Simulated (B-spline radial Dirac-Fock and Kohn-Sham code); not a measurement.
# Electron momentum distribution of Po³³⁺: Compton profiles

System: Po³³⁺, configuration 1s2 2s2 2p6 3s2 3p6 3d10 4s2 4p6 4d10 4f5.

Input file task.json (cfg lists n, l and occupation; rrms is the nuclear radius in fm):

```json
{"items": [{
  "Z": 84,
  "q": 33,
  "cfg": [[1, 0, 2], [2, 0, 2], [2, 1, 6], [3, 0, 2], [3, 1, 6], [3, 2, 10], [4, 0, 2], [4, 1, 6], [4, 2, 10], [4, 3, 5]],
  "A": 209,
  "rrms": 5.5628,
  "do": ["scatter"],
  "s": [0.0, 0.05, 0.1, 0.15, 0.2, 0.25, 0.3, 0.35, 0.4, 0.45, 0.5, 0.6, 0.7, 0.8, 0.9, 1.0, 1.1, 1.2, 1.4, 1.6, 1.8, 2.0, 2.5, 3.0, 3.5, 4.0, 5.0, 6.0],
  "pz": [0, 0.1, 0.2, 0.3, 0.4, 0.5, 0.6, 0.8, 1.0, 1.2, 1.4, 1.6, 1.8, 2.0, 2.5, 3.0, 4.0, 5.0, 7.0, 10.0, 15.0, 20.0, 30.0, 40.0, 60.0, 100.0],
  "hv_scatter": [1000, 2000, 10000, 17479.3, 20000, 100000, 500000, 1000000]
}]}
```

Run with: `python xray_run.py task.json out`

The computed values come from a B-spline atomic structure program: the impulse approximation on configuration-average Dirac-Fock orbitals. pz is in atomic units of momentum; subshell profiles are per electron, for a selection of subshells; open shells are spread over both j values by their weights.

| pz | J total | J 2p3/2 | J 3p3/2 | J 3d5/2 | J 4f7/2 |
| --- | --- | --- | --- | --- | --- |
| 0 | 2.447 | 0.0169 | 0.0422 | 0.0280 | 0.0484 |
| 0.5 | 2.440 | 0.0169 | 0.0422 | 0.0280 | 0.0484 |
| 0.6 | 2.438 | 0.0169 | 0.0422 | 0.0280 | 0.0484 |
| 0.8 | 2.431 | 0.0169 | 0.0422 | 0.0280 | 0.0484 |
| 1 | 2.422 | 0.0169 | 0.0422 | 0.0280 | 0.0484 |
| 1.2 | 2.410 | 0.0169 | 0.0422 | 0.0280 | 0.0484 |
| 1.4 | 2.397 | 0.0169 | 0.0422 | 0.0280 | 0.0484 |
| 1.6 | 2.382 | 0.0169 | 0.0421 | 0.0280 | 0.0484 |
| 1.8 | 2.364 | 0.0169 | 0.0421 | 0.0280 | 0.0484 |
| 2 | 2.344 | 0.0169 | 0.0421 | 0.0280 | 0.0484 |
| 2.5 | 2.285 | 0.0169 | 0.0420 | 0.0280 | 0.0484 |
| 3 | 2.211 | 0.0169 | 0.0417 | 0.0280 | 0.0483 |
| 4 | 2.023 | 0.0169 | 0.0408 | 0.0279 | 0.0478 |
| 5 | 1.795 | 0.0169 | 0.0393 | 0.0278 | 0.0464 |
| 7 | 1.320 | 0.0167 | 0.0338 | 0.0273 | 0.0389 |
| 10 | 0.8190 | 0.0163 | 0.0221 | 0.0247 | 0.0222 |
| 15 | 0.4415 | 0.0148 | 0.00688 | 0.0167 | 0.00569 |
| 20 | 0.2595 | 0.0123 | 0.00226 | 0.00894 | 0.00130 |
| 30 | 0.1034 | 0.00686 | 0.00173 | 0.00193 | 8.23e-05 |
| 40 | 0.04872 | 0.00326 | 0.00108 | 0.000407 | 7.76e-06 |
| 60 | 0.01569 | 0.000674 | 0.000234 | 2.63e-05 | < 1e-6 |
| 100 | 0.003459 | 4.45e-05 | 1.43e-05 | < 1e-6 | < 1e-6 |

J(0) = 2.447. The 4d5/2 subshell gives the largest part, 16 %.

Mean momentum ⟨p⟩ by subshell (a.u.): 1s1/2 94.3, 2s1/2 33.6, 2p1/2 44.0, 2p3/2 37.2, 3s1/2 17.0, 3p1/2 20.2, 3p3/2 18.2, 3d3/2 21.8, 3d5/2 21.2, 4s1/2 9.48, 4p1/2 10.7, 4p3/2 9.91, 4d3/2 11.1, 4d5/2 10.9, 4f5/2 12.0, 4f7/2 11.9.
